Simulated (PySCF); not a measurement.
Isomers of C3H10OSi2, one GFN2-xTB conformer each. Single-point energies are computed at PBE0/pcSseg-1 (PySCF, gas phase, no added dispersion term), electronic only.

Problem. Rank them by PBE0/pcSseg-1 energy, lowest first (kJ/mol).
A. `[SiH3:1][C@@H:2]1[CH2:3][CH2:4][O:5][SiH2:6]1` with Si1–C2–C3–C4 -162°, C2–C3–C4–O5 40°, C3–C4–O5–Si6 -25°, C4–O5–Si6–C2 3°
B. `[CH3:1][SiH2:2][CH2:3][C:4](=[O:5])[SiH3:6]` with C1–Si2–C3–C4 65°, Si2–C3–C4–O5 -88°

Solution. A (0.0), B (89.6).

As drawn, the lower has an Si–O bond, which the higher lacks; the higher has a C=O bond, which the lower lacks. GFN2-xTB itself gives, in the same order: 0.0, 196.0. Both levels put the same isomer lowest.

Problem. Which frontier levels, dipoles and rotational constants go with these structures?

Solution. 
```json
{"SMILES": "[SiH3][C@@H]1CCO[SiH2]1", "HOMO (eV, PBE0/pcSseg-1)": "-7.89", "LUMO (eV)": "0.48", "dipole (D)": "1.33", "A, B, C (MHz)": "4207, 1600, 1246"}
{"SMILES": "C[SiH2]CC(=O)[SiH3]", "HOMO (eV, PBE0/pcSseg-1)": "-6.79", "LUMO (eV)": "-1.18", "dipole (D)": "2.16", "A, B, C (MHz)": "3647, 1251, 1112"}
```

Time and hardware: of two timed runs behind this (PBE0/pcSseg-1 NMR shielding; inputs of 16 atoms), the shorter took 24 s of wall time and the longer 47 s, on one thread of Arm Neoverse N1 or Arm Neoverse V2. The hosts were shared with other jobs, which can slow a run.
